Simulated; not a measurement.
System: C₃H₁₂AlN, charge 0, multiplicity 1. SMILES: C[N+](C)(C)[AlH3-]

Atoms: Al1, N2, C3, C4, C5, H6, H7, H8, H9, H10, H11, H12, H13, H14, H15, H16, H17. Bonds: Al1-N2, Al1-H6, Al1-H7, Al1-H8, N2-C3, N2-C4, N2-C5, C3-H9, C3-H10, C3-H11, C4-H12, C4-H13, C4-H14, C5-H15, C5-H16, C5-H17.

Optimised bond lengths (Å) and angles (degrees) at several levels: HF/def2-TZVP with the program; SVWN5/def2-TZVP with the program; PBE/def2-TZVP with the program; r2SCAN/def2-TZVP with the program; wB97X-V/def2-TZVP with the program.

```tsv
coordinate	HF/def2-TZVP	SVWN5/def2-TZVP	PBE/def2-TZVP	r2SCAN/def2-TZVP	wB97X-V/def2-TZVP
Al1-N2	2.072	2.021	2.082	2.051	2.056
Al1-H6	1.600	1.613	1.615	1.605	1.605
N2-C3	1.469	1.455	1.481	1.477	1.475
C3-H9	1.086	1.108	1.104	1.096	1.097
C3-H10	1.080	1.101	1.097	1.090	1.092
N2-Al1-H6	100.7	99.1	99.7	100.0	99.9
H6-Al1-H7	116.6	117.5	117.2	117.1	117.1
Al1-N2-C3	109.1	108.4	108.9	109.1	109.0
C3-N2-C4	109.8	110.5	110.1	109.8	109.9
N2-C3-H9	110.5	110.5	110.7	110.4	110.4
```
